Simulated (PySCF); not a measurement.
A mixed set of molecules. Method: TDDFT PBE0/def2-SVPD, vertical, gas phase, core orbitals frozen in the response (PySCF). Geometries: GFN2-xTB; one conformer of each isolated species. Triplets are in the Tamm–Dancoff approximation.

Question: Rank by computed lowest singlet excitation energy, highest first.
A. `ClC(Cl)C1COC1`
B. `C=C[C@H](C)C1CC1`
C. `FC(F)(F)P(P)P`
D. `C#CC[C@@H](C)CC`

Answer: B (7.23 eV), D (6.69 eV), A (6.49 eV), C (5.06 eV).

```json
{"SMILES": "C=C[C@H](C)C1CC1", "S1 (eV)": "7.23", "HOMO (eV)": "-7.39", "first f ≥ 0.01 (nm)": "172", "LUMO (eV)": "0.43", "gap (eV)": "7.83", "S1 mainly": "H-1→L (76%)"}
{"SMILES": "C#CC[C@@H](C)CC", "S1 (eV)": "6.69", "HOMO (eV)": "-7.71", "first f ≥ 0.01 (nm)": "167", "LUMO (eV)": "0.65", "gap (eV)": "8.36", "S1 mainly": "H→L (32%)"}
{"SMILES": "ClC(Cl)C1COC1", "S1 (eV)": "6.49", "HOMO (eV)": "-7.74", "first f ≥ 0.01 (nm)": "175", "LUMO (eV)": "-0.28", "gap (eV)": "7.46", "S1 mainly": "H→L (96%)"}
{"SMILES": "FC(F)(F)P(P)P", "S1 (eV)": "5.06", "HOMO (eV)": "-6.94", "first f ≥ 0.01 (nm)": "245", "LUMO (eV)": "-0.76", "gap (eV)": "6.18", "S1 mainly": "H→L (92%)"}
```

H and L stand for HOMO and LUMO.

Mean S1 by what the SMILES shows (count): a double or triple bond but no aromatic ring 6.96 eV (2); single bonds only 5.77 eV (2).

- `C=C[C@H](C)C1CC1`: Löwdin shares by element: HOMO carbon 81% or more (atoms not listed hold the other 19%); LUMO carbon 66% or more, hydrogen 12% or more (atoms not listed hold the other 22%).
- `C#CC[C@@H](C)CC`: Löwdin shares by element: HOMO (one of a set within 0.03 eV) carbon 86% or more, hydrogen 4% or more; LUMO carbon 29% or more, hydrogen 9% or more (atoms not listed hold the other 63%).
- `ClC(Cl)C1COC1`: Löwdin shares by element: HOMO oxygen 58%, carbon 19% or more, hydrogen 5% or more (atoms not listed hold the other 18%); LUMO chlorine 64%, carbon 25% or more.
- `FC(F)(F)P(P)P`: Löwdin shares by element: HOMO phosphorus 86%, carbon 4%; LUMO phosphorus 76%, carbon 6% (atoms not listed hold the other 19%).

Run times: 4 timed runs behind this (TDDFT PBE0/def2-SVPD; inputs of 11 to 19 atoms) needed 31 to 71 s of wall time each, on one thread of Arm Neoverse V1 (where recorded). Some hosts were shared with other jobs, which can slow a run.
